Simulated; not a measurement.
Species: Ge XXX. Configuration: 1s1 2s2 (not the ground configuration).

Calculated with a radial shooting solver on a logarithmic mesh with Libxc functionals: scalar-relativistic Kohn-Sham, LDA (Slater exchange, Perdew-Wang correlation), spin-polarised, spherical densities, finite nucleus; open shells are filled with parallel spins first; Fermi nuclear charge, rms radius 4.0742 fm.

Energy parts (hartree):
total: -760.38236
kinetic: 779.88918
electron-nucleus: -1559.24918
Hartree: 33.04562
exchange-correlation: -14.06799

Orbitals (lengths in bohr, moments of r in powers of bohr; r(90%) holds 90 % of the orbital's charge):
| orbital | occ. | eigenvalue (hartree) | <1/r> | r(90%) |
|---|---|---|---|---|
| 1s up | 1 | -497.5782 | 32.80 | 0.0824 |
| 1s down | 0 | -490.6915 | 32.64 | 0.0830 |
| 2s up | 1 | -117.4749 | 7.977 | 0.289 |
| 2s down | 1 | -116.9036 | 7.949 | 0.290 |
| 2p up | 0 | -114.7663 | 7.855 | 0.257 |
| 2p down | 0 | -113.9836 | 7.780 | 0.259 |
| 3s up | 0 | -50.28045 | 3.456 | 0.627 |
| 3s down | 0 | -50.12370 | 3.447 | 0.629 |
| 3d up | 0 | -48.55575 | 3.369 | 0.524 |
| 3d down | 0 | -48.54232 | 3.366 | 0.524 |

The highest occupied level is 2s down at -3181.1 eV. The configuration is held as typed, so some empty levels lie below it. The density falls to 0.001 e/bohr^3 at r = 0.61 bohr. Summed over all electrons, <r^2> = 0.08678 bohr^2, which gives a Langevin (diamagnetic) susceptibility term of -0.0687 x 10^-6 cm^3/mol. Spin moment in Bohr magnetons: 1. The spin density at the nucleus is 14746 e/bohr^3 (1s 14733, 2s 12).

Run time: the run behind this needed 0.05 s (wall time) on one thread (processor not recorded).
